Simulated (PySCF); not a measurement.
B(H)(Cl)2(MeCN) (C2H4BCl2N), SMILES CC#N.ClBCl (of its parts, which are bonded in the computed structure), neutral, multiplicity 1.

Geometry optimised at B3LYP-D3(BJ)/def2-SVP. The structure was generated by enumeration; whether it is a known compound was not checked.

Method: PySCF 2.14.0 with B3LYP-D3(BJ)/def2-SVP.

Frequencies are harmonic and unscaled.

Computed harmonic wavenumbers and intensities:
```
mode  ν (cm⁻¹)  IR (km/mol)  moving atoms (share of kinetic energy)
----  --------  -----------  --------------------------------------
1           21          0.0                                  H 98 %
2           69          2.3          Cl 50 %, C 27 %, H 13 %, N 8 %
3          101          1.9         N 32 %, C 30 %, Cl 17 %, H 16 %
4          218          2.0                 Cl 64 %, C 16 %, N 13 %
5          278          0.0         C 46 %, Cl 23 %, N 15 %, H 15 %
6          317          2.0                 Cl 44 %, C 34 %, H 10 %
7          437          0.8         C 36 %, N 35 %, H 14 %, Cl 10 %
8          484          0.7                   N 60 %, C 23 %, H 8 %
9          612         50.8                  B 69 %, N 11 %, C 10 %
10         667         28.2                 B 66 %, Cl 19 %, H 11 %
11         739        153.4                 B 69 %, Cl 17 %, H 12 %
12         997         11.9                  C 49 %, N 30 %, H 16 %
13        1035         13.9                          H 66 %, C 33 %
14        1036          9.0                          H 66 %, C 33 %
15        1042        111.8                          H 84 %, B 15 %
16        1054        118.5                          H 83 %, B 11 %
17        1383          1.4                          H 77 %, C 22 %
18        1430         15.2                                  H 97 %
19        1430         15.0                                  H 97 %
20        2464         21.3                          C 59 %, N 40 %
21        2566        129.2                           H 91 %, B 8 %
22        3047          1.4                                  H 97 %
23        3145          4.3                          H 90 %, C 10 %
24        3146          3.7                          H 90 %, C 10 %
```
